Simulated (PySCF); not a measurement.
C₆H₅NO.
SMILES with atom numbers: `[CH:1]#[C:2][c:3]1[o:4][cH:5][n:6][c:7]1[CH3:8]` (hydrogens: H9 on C1; H10 on C5; H11, H12, H13 on C8)

Geometry (GFN2-xTB, Å), atoms numbered from 1 in this order:
```
atom  x, y, z in Å
C1    -2.009    2.148    0.117
C2    -0.999    1.498    0.083
C3     0.173    0.731    0.036
O4     1.403    1.318    0.054
C5     2.261    0.300   -0.008
N6     1.707   -0.866   -0.064
C7     0.361   -0.632   -0.039
C8    -0.644   -1.721   -0.081
H9    -2.893    2.710    0.149
H10    3.313    0.505   -0.011
H11   -1.540   -1.388   -0.599
H12   -0.218   -2.583   -0.586
H13   -0.921   -2.019    0.930
```

Computed with TDDFT PBE0/def2-SVPD, vertical, gas phase, core orbitals frozen in the response in PySCF 2.14.0, density-fitted response routines.

Transition dipole moments from the ground state, in atomic units and in the frame of the coordinates above (overall signs are arbitrary), for the states with f of 0.002 or more among the lowest 6:

```json
{"state": "S1", "E (eV)": "5.149", "μx": "-1.265", "μy": "0.977", "μz": "0.046"}
{"state": "S2", "E (eV)": "5.374", "μx": "0.134", "μy": "-0.084", "μz": "0.003"}
{"state": "S5", "E (eV)": "6.365", "μx": "0.248", "μy": "0.402", "μz": "-0.009"}
{"state": "S6", "E (eV)": "6.420", "μx": "0.025", "μy": "0.016", "μz": "0.264"}
```

Question: Work out the oscillator strengths.

Answer: f = (2/3) ΔE |μ|² with ΔE in hartree (27.2114 eV).

```json
{"state": "S1", "|μ|² (au)": "2.555", "|μ| (D)": "4.06", "f": "0.322"}
{"state": "S2", "|μ|² (au)": "0.025", "|μ| (D)": "0.40", "f": "0.003"}
{"state": "S5", "|μ|² (au)": "0.223", "|μ| (D)": "1.20", "f": "0.035"}
{"state": "S6", "|μ|² (au)": "0.071", "|μ| (D)": "0.68", "f": "0.011"}
```

Question: Which bond between heavy atoms lies closest to the direction of the S1 transition dipole?

Answer: C2–C3 and C1–C2, at 4° from it; next O4–C5 at 12°.

Question: What angle do the transition dipoles of S1 and S6 make?

Answer: |cos θ| = |μa·μb| / (|μa| |μb|) = 0.01, so θ ≈ 89° (taken between 0 and 90°, since the signs are arbitrary).

Question: What peak molar absorption coefficient would the strongest computed level give as a lone Gaussian band 0.3 eV wide at half height?

Answer: ε(max) = 2.175×10⁸ f / FWHM, with the width in cm⁻¹. S1: 2.175×10⁸ × 0.3224 / 2420 ≈ 29000 L mol⁻¹ cm⁻¹.

Time and hardware: the TDDFT PBE0/def2-SVPD run behind this (13 atoms in its input) took 56 s (wall time) on one thread of Arm Neoverse N1, with a peak memory of 0.83 GiB. The host was shared, so the time is rough.
